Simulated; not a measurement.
Isolated molecules relaxed with PBE0-D4/def2-TZVP; ΔE leaves out vibrations. CCSD(T)/CBS adds triple-zeta CCSD(T) − MP2 to the extrapolated MP2 energy (def2 sets, frozen cores). Functionals use def2-TZVPP. B3LYP here is the variant with VWN-RPA as its local correlation; programs differ in this. One conformer a species, not always the lowest.

Reaction (isomerisation): `C[SiH2][SiH]1C=N1` → `[SiH3]C1=CN1[SiH3]`

| level | ΔE (eV) | difference from CCSD(T)/CBS |
| --- | --- | --- |
| r2SCAN-D4 | 2.17 | 0.11 |
| PBE0-D4 | 2.21 | 0.15 |
| ωB97X-V | 2.09 | 0.03 |
| ωB97M-V | 2.09 | 0.03 |
| B2PLYP | 2.03 | -0.03 |
| PBE | 2.20 | 0.14 |
| r2SCAN | 2.18 | 0.12 |
| B3LYP | 2.04 | -0.02 |
| HF/def2-TZVPP | 1.96 | -0.10 |
| MP2/def2-TZVPP | 2.00 | -0.06 |
| SCS-MP2/def2-TZVPP | 1.94 | -0.12 |
| HF/def2-QZVPP | 1.94 | -0.12 |
| MP2/def2-QZVPP | 1.99 | -0.07 |
| SCS-MP2/def2-QZVPP | 1.93 | -0.13 |
| MP2/CBS(def2) | 1.98 | -0.08 |
| CCSD/CBS(def2) | 2.05 | -0.01 |
| CCSD(T)/CBS | 2.06 | 0 |

Largest T1 diagnostic among the species: 0.016.

In def2-TZVPP, CCSD(T) changes the Hartree–Fock value by +0.12 eV (the triples alone add +0.00 eV) and MP2 changes it by +0.05 eV.

CCSD(T)/CBS has its own doubt, a few kJ/mol and more with outer-core shells, so smaller differences from it don't rank the levels.

Wall times of runs on species here (12 atoms): PBE0-D4/def2-TZVPP single point (2 runs), 2.9 to 3.4 s each; wB97X-V/def2-TZVPP single point (2 runs), 7.5 to 9 s each; MP2/def2-QZVPP single point (2 runs), 22 to 28 s each; CCSD(T)/def2-TZVPP single point (2 runs), 2.3 to 2.9 min each. They ran on 4 threads of Arm Neoverse V2. The hosts were shared, and the program was a development build.
